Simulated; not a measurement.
Results of a calculation; reference values are marked as such.
Effect of the nuclear size on neutral moscovium, [Rn] 5f14 6d10 7s2 7p3. Level of theory: Dirac Kohn-Sham, relativistic LDA (MacDonald-Vosko exchange, VWN5 correlation), spin-unpolarised, spherical densities, finite nucleus; open shells fill j = l - 1/2 first; Fermi nuclear charge, rms radius 6.1 fm (a radial shooting solver on a logarithmic mesh with Libxc functionals). The rms radius is varied about that value; shifts are against it.

rms radius (fm)  total energy shift (eV)  density at nucleus (e/bohr^3)  1s1/2 shift (meV)  2s1/2 shift (meV)  6s1/2 shift (meV)  6p1/2 shift (meV)  7s1/2 shift (meV)  7p1/2 shift (meV)  7p3/2 shift (meV)
4.9683                             -1260                       5.52e+07            -438000             -96800               -522              -78.0              -69.7              -2.45               4.65
5.6947                              -454                       4.82e+07            -158000             -34900               -188              -28.2              -25.1             -0.892               1.68
6.1036                                 0                      4.498e+07              0.000              0.000              0.000              0.000              0.000              0.000              0.000
6.3661                               292                      4.313e+07             101000              22400                121               18.2               16.1              0.577              -1.08
6.7994                               774                      4.039e+07             269000              59300                320               48.4               42.6               1.54              -2.88

Slopes of the eigenvalues against <r^2> in GHz/fm^2, as finite differences over the two radii next to the reference (eigenvalue slopes, not the field-shift constants of lines): 1s1/2 7740000, 2s1/2 1710000, 6s1/2 9220, 6p1/2 1390, 7s1/2 1230, 7p1/2 43.9, 7p3/2 -82.6.

Timing: 5 timed runs behind this needed 0.31 s of wall time each, on one thread of Arm Neoverse N1. The hosts were shared with other jobs.
